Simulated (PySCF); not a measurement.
**Ionisation energy of Fm⁶²⁺ by level of theory**

Fm⁶²⁺ [Kr] 4d2 (3F) → Fm⁶³⁺ [Kr] 4d1 (2D), as a difference of total energies. All numbers are calculated (PySCF 2.14, the non-relativistic Hamiltonian (point nucleus), in an even-tempered Gaussian basis (17 s from 10 bohr⁻², ratio 2.5; 11 p from 13 bohr⁻², ratio 2.5; 8 d from 13 bohr⁻², ratio 2.5; 4 f from 53 bohr⁻², ratio 2.7; 3 g from 80 bohr⁻², ratio 2.7)). Correlated levels: outer shells: [Ar] 3d10 frozen; virtual orbitals above 40 to 60 times the deepest correlated orbital energy dropped. The calculations carry no spin-orbit coupling.

```csv
method,ionisation energy (eV)
UHF,4078.5
LDA,4080.5
PBE,4080.7
PBE0,4080.6
r2SCAN,4080.2
TPSSh,4080.5
BP86,4081.1
MP2 (outer shells),4077.5
SCS-MP2 (outer shells),4077.5
```

Spin-orbit coupling is strong in these open shells (close to jj coupling). The scalar numbers leave it out and a first-order estimate fails, so it can dominate the gap to the real levels.

The gap to the reference is mostly relativistic.

For comparison: 4160 ± 15 eV (theoretical estimate listed by NIST; NIST Atomic Spectra Database, ionization energies).
